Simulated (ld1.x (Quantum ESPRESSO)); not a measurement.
# Configuration tests for gallium (Ga) (TM)

gallium, norm-conserving Troullier–Martins (Kleinman–Bylander form), made with ld1.x (Quantum ESPRESSO) 7.5 (PBE, scalar-relativistic). Core [Ne], reference 3s2 3p6 3d10 4s2 4p1. Waves: 3p (bound): rc 0.90 bohr; 3d (bound): rc 0.70 bohr; 3s (bound): rc 0.60 bohr. Local part: the s channel. Core correction: Bessel-smoothed model core inside 0.35 bohr.

Occupied shells without a wave of their own: 4p, 4s. They enter only through the test configuration that unscreens the potential, and ld1.x also counts them in the model core charge.

Energies are relative to the spin-unpolarised reference configuration 3s2 3p6 3d10 4s2 4p1; without spin polarisation the order of configurations can differ from experiment. The frozen-core shift is the all-electron ΔE with the core orbitals held at their reference shape minus the fully relaxed ΔE.

ld1.x takes every shell without a wave as core, so the model core holds the 4p, 4s electrons as well and exchange and correlation see them twice. This cancels in the reference configuration, but the file is broken for other ones, and its errors say nothing about a proper core correction.

```
 valence configuration  charge  ΔE all-electron (eV)  error AE − PS (meV)  frozen-core shift (meV)
  3s2 3p6 3d10 4s2 4p0      +1                 5.688                 -173                     +0.5
  3s2 3p6 3d10 4s1 4p0      +2                26.816                 -717                     +2.4
  3s2 3p6 3d10 4s0 4p0      +3                58.088                -1647                     +5.2
  3s2 3p6 3d10 4s1 4p2       0                 6.538                  -78                     +0.6
3s2 3p6 3d10 4s2 4p1.3    -0.3                -0.534                 -6.8                      0.0
   3s2 3p6 3d9 4s0 4p0      +4               121.965                -2114                     +0.2
  3s1 3p6 3d10 4s2 4p1      +1               157.692                  -74                      +25
```

Levels in the configuration 3s2 3p6 3d10 4s1 4p0:

```csv
level,all-electron (eV),pseudo (eV)
3s,-168.459,-168.786
3p,-119.196,-119.511
3d,-39.358,-39.687
4s,-26.069,-26.805
```

Run time: the calculation behind this took 4.6 s (wall time) on one thread (processor not recorded).
